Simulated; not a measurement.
CH5B2NO. Total charge 0; spin multiplicity 1. The bonds changed during the relaxation, so this is another structure than the one it started from.

| atom | x (Å) | y (Å) | z (Å) |
| --- | --- | --- | --- |
| B1 | -0.045 | -0.119 | -1.196 |
| C2 | 0.430 | 0.088 | 0.244 |
| N3 | 0.996 | -0.668 | 1.174 |
| B4 | -1.207 | 0.723 | -0.250 |
| O5 | -0.277 | 1.161 | 0.712 |
| H6 | 0.110 | 0.934 | -1.789 |
| H7 | -0.015 | -1.155 | -1.789 |
| H8 | 1.504 | -1.489 | 0.898 |
| H9 | 0.868 | -0.473 | 2.153 |
| H10 | -2.363 | 0.997 | -0.157 |

What are the harmonic wavenumbers in cm⁻¹ at PBE0-D4/def2-TZVP (finite differences of forces, unscaled)? (Best estimate.)

Computed: 177, 355, 372, 408, 530, 607, 647, 718, 778, 868, 890, 908, 913, 1041, 1085, 1139, 1379, 1491, 1648, 2455, 2637, 2670, 3606, 3744.

Is this a minimum?

Yes, all 24 modes are real.

Give the ideal-gas thermochemistry at 298.15 K and 1 bar (rigid rotor, harmonic oscillator; point group C1, symmetry number 1).

Zero-point energy 185.8 kJ/mol; H(298) − E = 202.5 kJ/mol; entropy 299.5 J/(mol·K), of which translation 161.6, rotation 103.4, vibration 34.4; G(298) − E = 113.3 kJ/mol.

Wall times of runs on this molecule (10 atoms): PBE0-D4/def2-TZVP relaxation, 46 s; PBE0-D4/def2-TZVP vibrational analysis, 2.7 min. They ran on 2 threads of Intel Xeon 6975P-C. The hosts were shared, so the times are rough. The program was a development build.
